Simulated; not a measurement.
Relaxation path of ZrOF2 (start shape: T-shaped, trans F/F). Calculation: PBE-D3(BJ)/def2-TZVP with def2 ECPs, restricted.

```xyz
4

Zr    -0.5600     0.0000     0.0000
F     -0.5600     0.0000     2.3961
F     -0.5600     0.0000    -2.3961
O      1.6801     0.0000     0.0000
```
Charge 0, spin multiplicity 1.

Energy above the end point at the optimiser's evaluations (trial steps that it rejected included):

```
evaluation | kcal/mol
        1 | ############################## 138.18
        2 | ############ 54.85
        3 | ######## 34.65
        4 | # 4.35
        5 |  0.83
        6 |  0.02
        7 |  0.00
        8 |  0.00
```

Distances along the way (Å):

```csv
evaluation,Zr1–O4,Zr1–F2,Zr1–F3
1,2.24,2.40,2.40
2,1.88,2.29,2.29
3,1.57,2.12,2.12
5,1.75,1.97,1.97
6,1.76,1.96,1.96
8,1.76,1.96,1.96
```

Outcome: the intended bonds are there, in a shape that is trigonal planar; first-order saddle, 95i cm⁻¹ (C2v). The symmetry of the start probably held the run here. Following the imaginary mode down leads 1.66 kcal/mol lower, to a minimum (same bonds, pyramidal, angles summing to 338°; Cs).
